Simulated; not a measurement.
Abridged output of a molecular run:

```
Functional definition: HF
1606 factors; integrals over basis functions are off by at most 1.0e-3 eV
mean field evaluation 1: about -72604.4782 eV, gradient 4.6e1 eV
mean field evaluation 2: about -72604.6951 eV, gradient 4.6e1 eV
mean field evaluation 4: about -72608.9190 eV, gradient 3.9e0 eV
mean field evaluation 8: about -72608.9807 eV, gradient 3.4e-1 eV
mean field evaluation 16: about -72608.9811 eV, gradient 1.3e-6 eV
mean field -72608.98110128 eV, -2668.3308393371 hartree, gradient 1.3e-6 eV, S^2 0.000000; 0 other end points of the search recorded, 0 dependent functions left out
17 core orbitals not correlated: weight in the atoms' cores, before any rotation towards them, 1.000 or more for the frozen orbitals, at most 0.000 for the correlated occupied ones
reference -72608.98110128 eV, -2668.3308393371 hartree; 21, 21 occupied and 229, 229 virtual orbitals, 1606 factors
second order -29.17689931 eV of doubles, -0.00000000 eV of singles
cycle   1  -29.25561663 eV  change   -7.9e-2 eV  update   1.2e-1
cycle   2  -29.97443332 eV  change   -7.2e-1 eV  update   3.4e-2
cycle   3  -30.11772882 eV  change   -1.4e-1 eV  update   1.7e-2
cycle   4  -30.10569232 eV  change    1.2e-2 eV  update   3.9e-3
cycle   5  -30.10300500 eV  change    2.7e-3 eV  update   1.6e-3
cycle   6  -30.10379021 eV  change   -7.9e-4 eV  update   5.1e-4
cycle   7  -30.10355974 eV  change    2.3e-4 eV  update   1.9e-4
cycle   8  -30.10346302 eV  change    9.7e-5 eV  update   6.7e-5
cycle   9  -30.10347864 eV  change   -1.6e-5 eV  update   2.6e-5
perturbative correction -1.15463169 eV, -0.0424319321 hartree
Total energy: -72640.23921161 eV, -2669.4795537042 hartree
```

Its atoms:

```xyz
11

C     1.618   -0.992    0.145
S     1.459    0.566   -0.780
Ge   -0.716    0.787   -0.755
N    -1.335    0.481    0.931
F    -1.499   -0.495   -1.638
H     2.654   -1.054    0.474
H     0.958   -0.993    1.011
H     1.391   -1.840   -0.499
H    -1.094    2.092   -1.474
H    -2.318    0.250    0.974
H    -1.118    1.197    1.610
```

(1) Which basis set was used?
A. def2-TZVPP
B. def2-SVPD
C. def2-QZVPP
D. cc-pV(Q+d)Z

(2) Write the keys of the input that set method, charge and spin (a neutral closed shell needs none for the last two).

Results:

(1) A. It gives 267 functions.

(2) 
```yaml
correlation: {method: ccsd_t}
```

Wall time of a run on this molecule (11 atoms): CCSD(T)/def2-TZVPP single point, 3.5 s. It ran on one NVIDIA H100 GPU, with 2 threads of AMD EPYC 7R13. The host and GPU were shared with other jobs. The program was a development build.
